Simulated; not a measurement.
Born–Oppenheimer molecular dynamics of H7N3Si (11 atoms, charge 0, multiplicity 1). It starts at the highest image of a converged band. Of that band: The profile has 2 maxima (images 4, 7) with wells between them (image 6): this band takes more than one step, which may be the mechanism or a detour left from its start path. Neighbouring images differ by up to 2.2 eV, so the band resolves the path poorly. A vibrational analysis at the climbing image gives 3 clearly imaginary modes (1500i, 142i, 74i cm⁻¹): a point of higher order. A lower path may pass nearby, or the ends, which weren't checked, may share the extra mode.

Theory: RKS B3LYP/def2-SVP.

```json
{
 "ensemble": "NVE (velocity Verlet)",
 "time step": "0.5 fs",
 "steps asked": "200",
 "starting velocities drawn for": "100 K",
 "seed": "2188"
}
```

Frames 0.5 fs apart, positions in Å, forces in eV/Å.

Velocities at 70 fs (Å/ps):

```
Si -14.97 0.40 -1.13
H -39.54 5.17 -4.38
N 18.33 0.39 -9.28
H 20.26 -0.60 32.41
H 26.18 -18.73 4.20
N 5.58 1.73 3.23
H 11.73 3.18 12.93
H 11.37 11.91 3.62
N 2.42 -3.02 4.66
H -5.60 -7.93 -3.40
H 26.85 8.28 5.53
```

```xyz
11
Properties=species:S:1:pos:R:3:forces:R:3 time_fs=70 energy_less_start_eV=-0.876 T=850
Si -1.099 0.154 0.554 0.92 -0.35 -1.83
H 3.573 -0.227 0.037 1.35 -0.28 -0.86
N 2.618 -0.116 0.226 -4.41 1.13 0.54
H 1.853 -0.719 -0.185 1.81 0.48 0.32
H 2.223 0.862 0.192 1.16 -1.36 -0.02
N -0.422 1.194 -0.695 -0.23 1.98 1.17
H 0.284 0.822 -1.310 0.21 -0.16 -0.32
H -0.255 2.199 -0.546 -0.32 -0.40 -0.20
N -0.643 -1.177 -0.545 -0.28 -1.03 1.37
H -0.520 -2.111 -0.155 -0.30 -0.11 -0.33
H -0.648 -1.173 -1.564 0.09 0.09 0.17
11
Properties=species:S:1:pos:R:3:forces:R:3 time_fs=70.5 energy_less_start_eV=-0.847 T=826
Si -1.106 0.154 0.554 0.97 -0.34 -1.88
H 3.555 -0.224 0.034 2.94 -0.51 -1.16
N 2.627 -0.116 0.222 -5.56 1.15 0.98
H 1.865 -0.719 -0.168 1.56 0.29 0.18
H 2.237 0.851 0.194 0.97 -0.96 -0.02
N -0.419 1.195 -0.693 -0.24 2.12 1.23
H 0.290 0.824 -1.304 0.23 -0.18 -0.33
H -0.250 2.205 -0.545 -0.36 -0.59 -0.22
N -0.642 -1.179 -0.542 -0.30 -0.98 1.39
H -0.523 -2.115 -0.157 -0.30 -0.09 -0.32
H -0.634 -1.169 -1.561 0.09 0.09 0.15
11
Properties=species:S:1:pos:R:3:forces:R:3 time_fs=71 energy_less_start_eV=-0.814 T=800
Si -1.114 0.154 0.553 1.02 -0.34 -1.93
H 3.544 -0.223 0.028 4.17 -0.69 -1.40
N 2.635 -0.115 0.217 -6.14 1.05 1.41
H 1.881 -0.718 -0.151 1.17 0.00 0.00
H 2.254 0.838 0.196 0.70 -0.39 -0.03
N -0.416 1.196 -0.691 -0.22 2.16 1.24
H 0.297 0.825 -1.299 0.21 -0.17 -0.30
H -0.246 2.209 -0.544 -0.38 -0.70 -0.22
N -0.641 -1.180 -0.540 -0.33 -0.92 1.39
H -0.527 -2.119 -0.160 -0.30 -0.09 -0.30
H -0.621 -1.165 -1.558 0.09 0.09 0.13
11
Properties=species:S:1:pos:R:3:forces:R:3 time_fs=71.5 energy_less_start_eV=-0.809 T=796
Si -1.121 0.154 0.552 1.07 -0.33 -1.97
H 3.543 -0.224 0.018 4.63 -0.78 -1.49
N 2.642 -0.115 0.213 -5.75 0.80 1.74
H 1.900 -0.717 -0.134 0.66 -0.38 -0.23
H 2.272 0.823 0.198 0.37 0.34 -0.03
N -0.413 1.198 -0.689 -0.17 2.08 1.20
H 0.304 0.825 -1.294 0.14 -0.14 -0.24
H -0.242 2.211 -0.543 -0.39 -0.72 -0.21
N -0.640 -1.182 -0.537 -0.35 -0.85 1.38
H -0.532 -2.124 -0.164 -0.29 -0.10 -0.28
H -0.607 -1.160 -1.554 0.10 0.09 0.12
11
Properties=species:S:1:pos:R:3:forces:R:3 time_fs=72 energy_less_start_eV=-0.843 T=824
Si -1.128 0.154 0.551 1.11 -0.33 -2.00
H 3.553 -0.226 0.006 4.14 -0.74 -1.38
N 2.647 -0.114 0.209 -4.28 0.38 1.88
H 1.920 -0.717 -0.118 0.05 -0.82 -0.48
H 2.292 0.810 0.200 0.00 1.16 -0.04
N -0.411 1.200 -0.687 -0.11 1.90 1.13
H 0.312 0.825 -1.290 0.05 -0.09 -0.15
H -0.239 2.212 -0.543 -0.39 -0.66 -0.18
N -0.639 -1.184 -0.534 -0.38 -0.77 1.35
H -0.537 -2.128 -0.168 -0.28 -0.12 -0.24
H -0.592 -1.155 -1.550 0.10 0.08 0.11
11
Properties=species:S:1:pos:R:3:forces:R:3 time_fs=72.5 energy_less_start_eV=-0.893 T=866
Si -1.135 0.155 0.550 1.16 -0.32 -2.03
H 3.572 -0.231 -0.011 2.90 -0.60 -1.09
N 2.652 -0.113 0.206 -2.07 -0.10 1.85
H 1.941 -0.718 -0.102 -0.57 -1.27 -0.72
H 2.311 0.799 0.201 -0.35 1.96 -0.06
N -0.408 1.203 -0.684 -0.04 1.62 1.02
H 0.319 0.825 -1.286 -0.07 -0.03 -0.04
H -0.238 2.211 -0.544 -0.37 -0.51 -0.15
N -0.638 -1.186 -0.530 -0.41 -0.68 1.31
H -0.543 -2.133 -0.173 -0.28 -0.14 -0.21
H -0.578 -1.150 -1.546 0.10 0.08 0.12
11
Properties=species:S:1:pos:R:3:forces:R:3 time_fs=73 energy_less_start_eV=-0.930 T=897
Si -1.142 0.155 0.548 1.20 -0.31 -2.06
H 3.599 -0.236 -0.029 1.35 -0.39 -0.71
N 2.657 -0.112 0.202 0.29 -0.53 1.66
H 1.960 -0.723 -0.089 -1.11 -1.65 -0.90
H 2.330 0.793 0.203 -0.62 2.56 -0.07
N -0.406 1.205 -0.681 0.02 1.27 0.90
H 0.327 0.825 -1.283 -0.19 0.03 0.07
H -0.237 2.209 -0.544 -0.33 -0.30 -0.11
N -0.637 -1.189 -0.527 -0.43 -0.60 1.25
H -0.550 -2.139 -0.178 -0.27 -0.16 -0.17
H -0.563 -1.145 -1.542 0.10 0.08 0.13
11
Properties=species:S:1:pos:R:3:forces:R:3 time_fs=73.5 energy_less_start_eV=-0.945 T=911
Si -1.149 0.155 0.546 1.24 -0.30 -2.07
H 3.629 -0.243 -0.050 -0.12 -0.17 -0.32
N 2.662 -0.111 0.199 2.23 -0.80 1.38
H 1.977 -0.732 -0.077 -1.44 -1.84 -0.99
H 2.347 0.793 0.204 -0.77 2.80 -0.09
N -0.403 1.208 -0.679 0.06 0.86 0.79
H 0.334 0.825 -1.279 -0.29 0.09 0.16
H -0.237 2.206 -0.545 -0.29 -0.03 -0.06
N -0.636 -1.191 -0.523 -0.44 -0.52 1.18
H -0.557 -2.144 -0.184 -0.27 -0.17 -0.13
H -0.548 -1.139 -1.537 0.09 0.08 0.15
11
Properties=species:S:1:pos:R:3:forces:R:3 time_fs=74 energy_less_start_eV=-0.951 T=916
Si -1.156 0.155 0.545 1.27 -0.29 -2.08
H 3.659 -0.250 -0.071 -1.32 0.03 0.02
N 2.667 -0.111 0.197 3.47 -0.86 1.04
H 1.990 -0.746 -0.068 -1.49 -1.76 -0.96
H 2.362 0.800 0.206 -0.76 2.59 -0.13
N -0.400 1.211 -0.676 0.07 0.43 0.69
H 0.340 0.826 -1.275 -0.38 0.14 0.24
H -0.238 2.203 -0.546 -0.24 0.27 -0.01
N -0.636 -1.194 -0.519 -0.45 -0.44 1.11
H -0.565 -2.151 -0.190 -0.27 -0.18 -0.10
H -0.533 -1.134 -1.532 0.09 0.07 0.18
11
Properties=species:S:1:pos:R:3:forces:R:3 time_fs=74.5 energy_less_start_eV=-0.957 T=922
Si -1.163 0.155 0.543 1.30 -0.27 -2.08
H 3.686 -0.257 -0.092 -2.18 0.19 0.30
N 2.673 -0.110 0.194 3.99 -0.77 0.68
H 1.999 -0.763 -0.061 -1.27 -1.41 -0.83
H 2.375 0.814 0.207 -0.63 1.99 -0.17
N -0.398 1.215 -0.672 0.05 0.03 0.61
H 0.346 0.826 -1.270 -0.43 0.17 0.29
H -0.239 2.201 -0.548 -0.19 0.56 0.04
N -0.635 -1.196 -0.515 -0.45 -0.38 1.03
H -0.574 -2.157 -0.196 -0.27 -0.17 -0.07
H -0.518 -1.128 -1.526 0.08 0.07 0.21
11
Properties=species:S:1:pos:R:3:forces:R:3 time_fs=75 energy_less_start_eV=-0.962 T=925
Si -1.169 0.155 0.540 1.32 -0.25 -2.08
H 3.707 -0.264 -0.113 -2.73 0.31 0.50
N 2.679 -0.110 0.192 3.94 -0.59 0.33
H 2.006 -0.784 -0.056 -0.86 -0.84 -0.63
H 2.387 0.831 0.207 -0.44 1.12 -0.22
N -0.395 1.218 -0.669 0.01 -0.31 0.58
H 0.350 0.827 -1.265 -0.45 0.19 0.31
H -0.241 2.200 -0.549 -0.15 0.80 0.07
N -0.634 -1.199 -0.510 -0.44 -0.34 0.95
H -0.583 -2.164 -0.203 -0.27 -0.14 -0.05
H -0.502 -1.122 -1.520 0.07 0.06 0.24
11
Properties=species:S:1:pos:R:3:forces:R:3 time_fs=75.5 energy_less_start_eV=-0.958 T=922
Si -1.176 0.154 0.538 1.34 -0.23 -2.06
H 3.722 -0.269 -0.132 -3.03 0.40 0.64
N 2.686 -0.110 0.189 3.55 -0.42 0.03
H 2.010 -0.807 -0.053 -0.36 -0.16 -0.42
H 2.398 0.852 0.207 -0.24 0.18 -0.27
N -0.392 1.221 -0.666 -0.06 -0.55 0.58
H 0.353 0.828 -1.259 -0.42 0.20 0.30
H -0.243 2.201 -0.550 -0.13 0.95 0.10
N -0.634 -1.202 -0.506 -0.43 -0.31 0.88
H -0.593 -2.171 -0.209 -0.27 -0.10 -0.03
H -0.487 -1.116 -1.513 0.07 0.04 0.26
```

Of the whole run (100 fs, mean temperature of the second half 1053 K): The conserved energy stayed within 0.52 meV per atom of its start (net change -0.18 meV per atom), so the integration is sound. The kinetic energy rose, since the run started high on the potential surface and went downhill. It ends in pieces (H3N + H4N2Si), so much of that is their flight and rotation, not heat. A run of 0.1 ps of so small a system gives no equilibrium averages. The orbitals stay closed-shell, which can raise the energy where a bond breaks towards radicals; this wasn't checked here.

Run time: 6.4 min on 2 threads of Arm Neoverse V1, on a shared host, peak memory 0.19 GiB.
